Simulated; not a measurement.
# Nudged elastic band run: ClH5OW

Input:

```yaml
crystal:
  periodic: [false, false, false]
  atoms:
    - { symbol: W, position_ang: [-0.359147, -0.285633, 0.079439] }
    - { symbol: H, position_ang: [0.250776, 0.225281, 1.543723] }
    - { symbol: H, position_ang: [1.285966, -0.012943, 0.237318] }
    - { symbol: H, position_ang: [0.158288, 1.314853, 0.102349] }
    - { symbol: Cl, position_ang: [-2.450821, 0.69179, 0.082666] }
    - { symbol: O, position_ang: [0.191593, -2.056056, 0.384563] }
    - { symbol: H, position_ang: [1.029647, -2.456491, 0.657382] }
    - { symbol: H, position_ang: [0.504998, 0.082099, -1.31544] }
basis:
  gaussian: { orbitals: def2-SVP }
hamiltonian:
  xc: r2scan
neb:
  order_check: false
  images: 5
  f_tol: 0.03
  max_iterations: 56
  final_atoms:
    - { symbol: W, position_ang: [-0.91368178, 0.32056121, -0.52261814] }
    - { symbol: H, position_ang: [2.17507035, -1.66312738, 2.33600809] }
    - { symbol: H, position_ang: [1.85627663, -2.30934736, 2.09663775] }
    - { symbol: H, position_ang: [-0.37753845, 1.89924719, -0.69122769] }
    - { symbol: Cl, position_ang: [-3.16491901, 0.50172311, -0.61475559] }
    - { symbol: O, position_ang: [0.50511852, -0.44093775, 0.32599747] }
    - { symbol: H, position_ang: [0.97911751, -0.9861587, 0.96861191] }
    - { symbol: H, position_ang: [-0.44814377, 0.18093969, -2.12665379] }
  initial_path:
    images:
      - { positions_ang: [[-0.359147, -0.285633, 0.079439], [0.250776, 0.225281, 1.543723], [1.285966, -0.012943, 0.237318], [0.158288, 1.314853, 0.102349], [-2.450821, 0.69179, 0.082666], [0.191593, -2.056056, 0.384563], [1.029647, -2.456491, 0.657382], [0.504998, 0.082099, -1.31544]] }
      - { positions_ang: [[-0.23847535, -0.19096759, 0.05187683], [0.47615475, 0.15412339, 1.58905189], [1.40836423, -0.00543892, 0.48420266], [0.10474457, 1.44934231, 0.06352356], [-2.42947033, 0.45814838, 0.04036951], [0.13064353, -2.01790036, 0.25938331], [0.81187649, -2.39499801, 0.73487234], [0.34746211, 0.0505908, -1.45128009]] }
      - { positions_ang: [[-0.1178037, -0.09630219, 0.02431466], [0.70153349, 0.08296578, 1.63438078], [1.53076247, 0.00206517, 0.73108732], [0.05120114, 1.58383161, 0.02469812], [-2.40811967, 0.22450676, -0.00192698], [0.06969407, -1.97974471, 0.13420361], [0.59410598, -2.33350502, 0.81236267], [0.18992622, 0.01908259, -1.58712019]] }
      - { positions_ang: [[0.00286794, -0.00163678, -0.0032475], [0.92691224, 0.01180817, 1.67970966], [1.6531607, 0.00956925, 0.97797198], [-0.00234229, 1.71832092, -0.01412732], [-2.386769, -0.00913486, -0.04422347], [0.0087446, -1.94158907, 0.00902392], [0.37633547, -2.27201202, 0.88985301], [0.03239033, -0.01242561, -1.72296028]] }
      - { positions_ang: [[-0.30264863, 0.10576255, -0.17637105], [1.34296494, -0.54650368, 1.89847581], [1.72086601, -0.76340295, 1.35086057], [-0.12740768, 1.77862967, -0.23982744], [-2.64615234, 0.16115113, -0.23440085], [0.17420258, -1.44137196, 0.11468177], [0.57726282, -1.84339425, 0.91610597], [-0.1277877, 0.05202949, -1.85752478]] }
      - { positions_ang: [[-0.60816521, 0.21316188, -0.3494946], [1.75901765, -1.10481553, 2.11724195], [1.78857132, -1.53637516, 1.72374916], [-0.25247307, 1.83893843, -0.46552757], [-2.90553568, 0.33143712, -0.42457822], [0.33966055, -0.94115485, 0.22033962], [0.77819016, -1.41477648, 0.94235894], [-0.28796573, 0.11648459, -1.99208928]] }
      - { positions_ang: [[-0.91368178, 0.32056121, -0.52261814], [2.17507035, -1.66312738, 2.33600809], [1.85627663, -2.30934736, 2.09663775], [-0.37753845, 1.89924719, -0.69122769], [-3.16491901, 0.50172311, -0.61475559], [0.50511852, -0.44093775, 0.32599747], [0.97911751, -0.9861587, 0.96861191], [-0.44814377, 0.18093969, -2.12665379]] }
```

Launched with:

```bash
$ dft run input.yaml --threads 2 --pin off --max-ram 3072MiB --backend cpu --events-out ev --progress --plain --runs-dir out
```

Output, in part (warnings, iteration lines, the closing report on the highest movable image, with atoms numbered from 0):

```
NEB end point (image 0): max|allowed force component| = 1.639e-2 eV/Å (the criterion of neb.relax_end_points is 1.000e-2)
NEB end point (image 6): max|allowed force component| = 2.880e-2 eV/Å (the criterion of neb.relax_end_points is 1.000e-2)
NEB iter   1: max|band force component| = 1.111e1 eV/Å  barrier→ = 4.1670 eV  barrier← = 3.0671 eV  Δτ_max = 0.2000 Å  (432 SCF iters)
NEB iter   2: max|band force component| = 4.901e0 eV/Å  barrier→ = 3.3367 eV  barrier← = 2.2368 eV  Δτ_max = 0.1998 Å  (208 SCF iters)
NEB iter   3: max|band force component| = 2.633e0 eV/Å  barrier→ = 2.6565 eV  barrier← = 1.5566 eV  Δτ_max = 0.2000 Å  (202 SCF iters)
NEB iter   4: max|band force component| = 3.043e0 eV/Å  barrier→ = 2.2693 eV  barrier← = 1.1694 eV  Δτ_max = 0.1024 Å  (196 SCF iters)
NEB iter   5: max|band force component| = 1.460e0 eV/Å  barrier→ = 1.8939 eV  barrier← = 0.7940 eV  Δτ_max = 0.2000 Å  (187 SCF iters)
NEB iter   6: max|band force component| = 1.546e0 eV/Å  barrier→ = 1.5235 eV  barrier← = 0.4236 eV  Δτ_max = 0.1000 Å  (183 SCF iters)
NEB iter   7: max|band force component| = 1.176e0 eV/Å  barrier→ = 1.4255 eV  barrier← = 0.3256 eV  Δτ_max = 0.1009 Å  (183 SCF iters)
NEB iter   8: max|band force component| = 7.283e-1 eV/Å  barrier→ = 1.3624 eV  barrier← = 0.2625 eV  Δτ_max = 0.1000 Å  (185 SCF iters)
NEB iter   9: max|band force component| = 4.613e-1 eV/Å  barrier→ = 1.3191 eV  barrier← = 0.2192 eV  CI = image 2  Δτ_max = 0.1008 Å  (183 SCF iters)
NEB iter  10: max|band force component| = 4.063e-1 eV/Å  barrier→ = 1.2959 eV  barrier← = 0.1960 eV  CI = image 2  Δτ_max = 0.1005 Å  (179 SCF iters)
NEB iter  11: max|band force component| = 3.176e-1 eV/Å  barrier→ = 1.2814 eV  barrier← = 0.1815 eV  CI = image 2  Δτ_max = 0.0998 Å  (171 SCF iters)
NEB iter  12: max|band force component| = 2.904e-1 eV/Å  barrier→ = 1.2777 eV  barrier← = 0.1778 eV  CI = image 2  Δτ_max = 0.0999 Å  (165 SCF iters)
NEB iter  13: max|band force component| = 2.745e-1 eV/Å  barrier→ = 1.2759 eV  barrier← = 0.1760 eV  CI = image 2  Δτ_max = 0.1002 Å  (170 SCF iters)
NEB iter  14: max|band force component| = 1.473e-1 eV/Å  barrier→ = 1.2731 eV  barrier← = 0.1732 eV  CI = image 2  Δτ_max = 0.1012 Å  (167 SCF iters)
NEB iter  15: max|band force component| = 1.853e-1 eV/Å  barrier→ = 1.2718 eV  barrier← = 0.1719 eV  CI = image 2  Δτ_max = 0.0501 Å  (169 SCF iters)
NEB iter  16: max|band force component| = 2.287e-1 eV/Å  barrier→ = 1.2710 eV  barrier← = 0.1711 eV  CI = image 2  Δτ_max = 0.0251 Å  (173 SCF iters)
NEB iter  17: max|band force component| = 1.973e-1 eV/Å  barrier→ = 1.2707 eV  barrier← = 0.1708 eV  CI = image 2  Δτ_max = 0.0250 Å  (173 SCF iters)
NEB iter  18: max|band force component| = 1.578e-1 eV/Å  barrier→ = 1.2703 eV  barrier← = 0.1704 eV  CI = image 2  Δτ_max = 0.0251 Å  (170 SCF iters)
NEB iter  19: max|band force component| = 1.393e-1 eV/Å  barrier→ = 1.2702 eV  barrier← = 0.1703 eV  CI = image 2  Δτ_max = 0.0504 Å  (173 SCF iters)
NEB iter  20: max|band force component| = 1.483e-1 eV/Å  barrier→ = 1.2702 eV  barrier← = 0.1703 eV  CI = image 2  Δτ_max = 0.0503 Å  (171 SCF iters)
NEB iter  21: max|band force component| = 1.711e-1 eV/Å  barrier→ = 1.2702 eV  barrier← = 0.1703 eV  CI = image 2  Δτ_max = 0.0504 Å  (170 SCF iters)
NEB iter  22: max|band force component| = 1.558e-1 eV/Å  barrier→ = 1.2702 eV  barrier← = 0.1703 eV  CI = image 2  Δτ_max = 0.0989 Å  (169 SCF iters)
NEB iter  23: max|band force component| = 1.668e-1 eV/Å  barrier→ = 1.2702 eV  barrier← = 0.1703 eV  CI = image 2  Δτ_max = 0.0501 Å  (182 SCF iters)
NEB iter  24: max|band force component| = 1.182e-1 eV/Å  barrier→ = 1.2703 eV  barrier← = 0.1704 eV  CI = image 2  Δτ_max = 0.0499 Å  (169 SCF iters)
NEB iter  25: max|band force component| = 7.696e-2 eV/Å  barrier→ = 1.2701 eV  barrier← = 0.1702 eV  CI = image 2  Δτ_max = 0.0989 Å  (169 SCF iters)
NEB iter  26: max|band force component| = 3.512e-2 eV/Å  barrier→ = 1.2697 eV  barrier← = 0.1698 eV  CI = image 2  Δτ_max = 0.1209 Å  (168 SCF iters)
NEB iter  27: max|band force component| = 5.009e-2 eV/Å  barrier→ = 1.2690 eV  barrier← = 0.1691 eV  CI = image 2  Δτ_max = 0.0610 Å  (169 SCF iters)
NEB iter  28: max|band force component| = 1.160e-1 eV/Å  barrier→ = 1.2684 eV  barrier← = 0.1685 eV  CI = image 2  Δτ_max = 0.0314 Å  (168 SCF iters)
NEB iter  29: max|band force component| = 1.147e-1 eV/Å  barrier→ = 1.2677 eV  barrier← = 0.1678 eV  CI = image 2  Δτ_max = 0.0316 Å  (170 SCF iters)
NEB iter  30: max|band force component| = 1.209e-1 eV/Å  barrier→ = 1.2685 eV  barrier← = 0.1686 eV  CI = image 2  Δτ_max = 0.0316 Å  (171 SCF iters)
NEB iter  31: max|band force component| = 1.487e-1 eV/Å  barrier→ = 1.2687 eV  barrier← = 0.1688 eV  CI = image 2  Δτ_max = 0.0313 Å  (171 SCF iters)
NEB iter  32: max|band force component| = 1.765e-1 eV/Å  barrier→ = 1.2713 eV  barrier← = 0.1714 eV  CI = image 2  Δτ_max = 0.0627 Å  (173 SCF iters)
NEB iter  33: max|band force component| = 2.232e-1 eV/Å  barrier→ = 1.2733 eV  barrier← = 0.1733 eV  CI = image 2  Δτ_max = 0.1242 Å  (167 SCF iters)
NEB iter  34: max|band force component| = 3.561e-1 eV/Å  barrier→ = 1.2954 eV  barrier← = 0.1955 eV  CI = image 2  Δτ_max = 0.1253 Å  (167 SCF iters)
NEB iter  35: max|band force component| = 4.534e-1 eV/Å  barrier→ = 1.2937 eV  barrier← = 0.1938 eV  CI = image 2  Δτ_max = 0.0626 Å  (172 SCF iters)
NEB iter  36: max|band force component| = 4.481e-1 eV/Å  barrier→ = 1.2925 eV  barrier← = 0.1926 eV  CI = image 2  Δτ_max = 0.1253 Å  (168 SCF iters)
NEB iter  37: max|band force component| = 4.918e-1 eV/Å  barrier→ = 1.2887 eV  barrier← = 0.1888 eV  CI = image 2  Δτ_max = 0.1985 Å  (170 SCF iters)
NEB iter  38: max|band force component| = 3.612e0 eV/Å  barrier→ = 1.4599 eV  barrier← = 0.3600 eV  CI = image 1  Δτ_max = 0.0999 Å  (181 SCF iters)
NEB iter  39: max|band force component| = 3.276e0 eV/Å  barrier→ = 1.4379 eV  barrier← = 0.3380 eV  CI = image 1  Δτ_max = 0.2000 Å  (168 SCF iters)
NEB iter  40: max|band force component| = 1.231e0 eV/Å  barrier→ = 1.3933 eV  barrier← = 0.2934 eV  CI = image 1  Δτ_max = 0.1887 Å  (173 SCF iters)
NEB iter  41: max|band force component| = 7.958e-1 eV/Å  barrier→ = 1.3570 eV  barrier← = 0.2571 eV  CI = image 1  Δτ_max = 0.1934 Å  (169 SCF iters)
NEB iter  42: max|band force component| = 7.353e-1 eV/Å  barrier→ = 1.3412 eV  barrier← = 0.2412 eV  CI = image 1  Δτ_max = 0.1036 Å  (181 SCF iters)
NEB iter  43: max|band force component| = 4.793e-1 eV/Å  barrier→ = 1.3236 eV  barrier← = 0.2237 eV  CI = image 1  Δτ_max = 0.0524 Å  (185 SCF iters)
NEB iter  44: max|band force component| = 4.243e-1 eV/Å  barrier→ = 1.3131 eV  barrier← = 0.2132 eV  CI = image 1  Δτ_max = 0.1064 Å  (169 SCF iters)
NEB iter  45: max|band force component| = 4.000e-1 eV/Å  barrier→ = 1.2903 eV  barrier← = 0.1904 eV  CI = image 1  Δτ_max = 0.1034 Å  (171 SCF iters)
NEB iter  46: max|band force component| = 2.134e-1 eV/Å  barrier→ = 1.2893 eV  barrier← = 0.1894 eV  CI = image 1  Δτ_max = 0.0746 Å  (169 SCF iters)
NEB iter  47: max|band force component| = 1.790e-1 eV/Å  barrier→ = 1.2794 eV  barrier← = 0.1795 eV  CI = image 1  Δτ_max = 0.0529 Å  (169 SCF iters)
NEB iter  48: max|band force component| = 1.292e-1 eV/Å  barrier→ = 1.2741 eV  barrier← = 0.1742 eV  CI = image 1  Δτ_max = 0.0663 Å  (173 SCF iters)
NEB iter  49: max|band force component| = 1.264e-1 eV/Å  barrier→ = 1.2724 eV  barrier← = 0.1725 eV  CI = image 1  Δτ_max = 0.0331 Å  (170 SCF iters)
NEB iter  50: max|band force component| = 1.158e-1 eV/Å  barrier→ = 1.2727 eV  barrier← = 0.1728 eV  CI = image 1  Δτ_max = 0.0332 Å  (169 SCF iters)
NEB iter  51: max|band force component| = 8.751e-2 eV/Å  barrier→ = 1.2711 eV  barrier← = 0.1712 eV  CI = image 1  Δτ_max = 0.0195 Å  (170 SCF iters)
NEB iter  52: max|band force component| = 1.729e-1 eV/Å  barrier→ = 1.2715 eV  barrier← = 0.1716 eV  CI = image 1  Δτ_max = 0.0098 Å  (175 SCF iters)
NEB iter  53: max|band force component| = 1.586e-1 eV/Å  barrier→ = 1.2715 eV  barrier← = 0.1716 eV  CI = image 1  Δτ_max = 0.0196 Å  (176 SCF iters)
NEB iter  54: max|band force component| = 6.654e-2 eV/Å  barrier→ = 1.2708 eV  barrier← = 0.1709 eV  CI = image 1  Δτ_max = 0.0290 Å  (172 SCF iters)
NEB iter  55: max|band force component| = 2.416e-2 eV/Å  barrier→ = 1.2706 eV  barrier← = 0.1707 eV  CI = image 1  Δτ_max = 0.0000 Å  (368 SCF iters)
Total energy: -16469.72920056 eV, -605.2513845371 hartree
Atom 0 at    -0.791085    -0.223405    -0.117446 Å, force    -0.004130     0.011406    -0.000653 eV/Å
Atom 1 at     1.589034     0.115367     1.365345 Å, force    -0.003190     0.000649     0.005926 eV/Å
Atom 2 at     2.113020    -0.075541     0.844264 Å, force     0.005255    -0.001177    -0.008440 eV/Å
Atom 3 at    -0.118419     1.251412     0.349487 Å, force    -0.000457    -0.002259     0.001849 eV/Å
Atom 4 at    -2.945434     0.341988    -0.418236 Å, force     0.002150     0.000089    -0.001405 eV/Å
Atom 5 at    -0.144131    -1.886397     0.339403 Å, force    -0.003696    -0.023766    -0.000356 eV/Å
Atom 6 at     0.660901    -2.164150     0.799632 Å, force     0.002265     0.014447     0.001756 eV/Å
Atom 7 at     0.247414     0.143626    -1.390449 Å, force     0.001803     0.000611     0.001323 eV/Å
Dipole moment:     0.324456    -0.395378     0.307978 e Å
```

The forces met the threshold. Neighbouring images differ by up to 1.3 eV, so the band resolves the path poorly. A vibrational analysis at the climbing image gives one clearly imaginary mode, 202i cm⁻¹: a first-order saddle point. The orbitals stay closed-shell, which can raise the energy where a bond breaks towards radicals; this wasn't checked here.

Final band (atoms are numbered from 1 in the order of the input):

| image | path coordinate (Å) | energy (kcal/mol) | W1–H2 (Å) | W1–H3 (Å) | H2–H3 (Å) |
| --- | --- | --- | --- | --- | --- |
| 0 | 0.00 | 0.0 | 1.67 | 1.68 | 1.68 |
| 1 | 2.08 | 29.3 | 2.82 | 3.06 | 0.76 |
| 2 | 3.24 | 28.4 | 3.57 | 3.96 | 0.76 |
| 3 | 4.40 | 26.0 | 3.88 | 4.64 | 0.76 |
| 4 | 5.56 | 25.9 | 4.29 | 4.96 | 0.76 |
| 5 | 6.72 | 25.6 | 4.55 | 4.90 | 0.76 |
| 6 | 7.88 | 25.4 | 4.65 | 4.63 | 0.76 |

Time of the run: 16 min on 2 threads of Intel(R) Xeon(R) Platinum 8259CL CPU @ 2.50GHz (Skylake/Cascade Lake), with other jobs on the host, peak memory 0.22 GiB.
